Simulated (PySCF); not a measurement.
Fill in the blanks.

Species: Ag(CO)(OH), CHAgO2 (singlet state).
SMILES: `[O+]#[C-]->[Ag][OH]`

| property | level | value |
| --- | --- | --- |
| point group | PBE0-D3(BJ)/def2-SVP | Cs |
| rotational constants A, B, C | PBE0-D3(BJ)/def2-SVP | 686.490, 1.978, 1.973 GHz |
| dipole moment | CAM-B3LYP/def2-SVPD | 4.59 D |
| HOMO energy | CAM-B3LYP/def2-SVPD | -8.47 eV |
| LUMO energy | CAM-B3LYP/def2-SVPD | -1.36 eV |
| lowest singlet excitation | TDDFT CAM-B3LYP/def2-SVPD | 4.20 eV (295 nm, f = 0.000) |
| strongest line among the 10 lowest singlet transitions | TDDFT CAM-B3LYP/def2-SVPD | S8 at 6.32 eV (196 nm, f = 0.150) |
| lowest triplet excitation (Tamm–Dancoff) | TDA CAM-B3LYP/def2-SVPD | ? |
| static isotropic polarisability | CAM-B3LYP/def2-SVPD | ? |
| vertical ionisation energy | ΔSCF CAM-B3LYP/def2-SVPD | 9.37 eV |
| vertical electron affinity | ΔSCF CAM-B3LYP/def2-SVPD | 0.37 eV |
| 13C chemical shifts (computed TMS as zero) by class | GIAO B3LYP/pcSseg-1 (def2-TZVP on Ag) | ? |
| 1H chemical shifts (computed TMS as zero) by class | GIAO B3LYP/pcSseg-1 (def2-TZVP on Ag) | ? |

The electronic properties come from PySCF, for the isolated species, density fitting. Geometry: PBE0-D3(BJ)/def2-SVP; no solvent, vibrations or thermal averaging. Atoms past krypton carry effective core potentials; spin–orbit coupling is left out. Atoms bound to Ag lack the heavy atom's spin–orbit term in their shielding, so their NMR values are less reliable.

(1) What are the 1H chemical shifts (computed TMS as zero) by class?

(2) The lowest triplet excitation (Tamm–Dancoff)?

(3) The static isotropic polarisability?

(4) The 13C chemical shifts (computed TMS as zero) by class?

## Answers

(1) 1.90 (1 H) ppm.

(2) 4.03 eV.

(3) 47.6 au.

(4) 173.8 (1 C) ppm.

The rotational constants make it an asymmetric top with κ = (2B − A − C)/(A − C) = -1.00, nearer the prolate limit (−1). −ε(LUMO) is 1.36 eV against a ΔSCF electron affinity of 0.37 eV. The polarisability is 7.06 Å³ as a volume (1 au = 0.148185 Å³). From the two ΔSCF values, the fundamental gap I − A is 9.00 eV and the Mulliken electronegativity (I + A)/2 is 4.87 eV. The 10 singlets span 4.20 to 6.48 eV, and their oscillator strengths add up to 0.37.

Wall time of the runs with 5 atoms in the input: B3LYP/pcSseg-1 Ag:def2-TZVP NMR shielding, 6.7 s; PBE0-D3(BJ)/def2-SVP geometry optimisation, 32 s; TDDFT CAM-B3LYP/def2-SVPD, 38 s. They ran on one thread (processor not recorded). The times give a sense of scale, and aren't a controlled comparison.
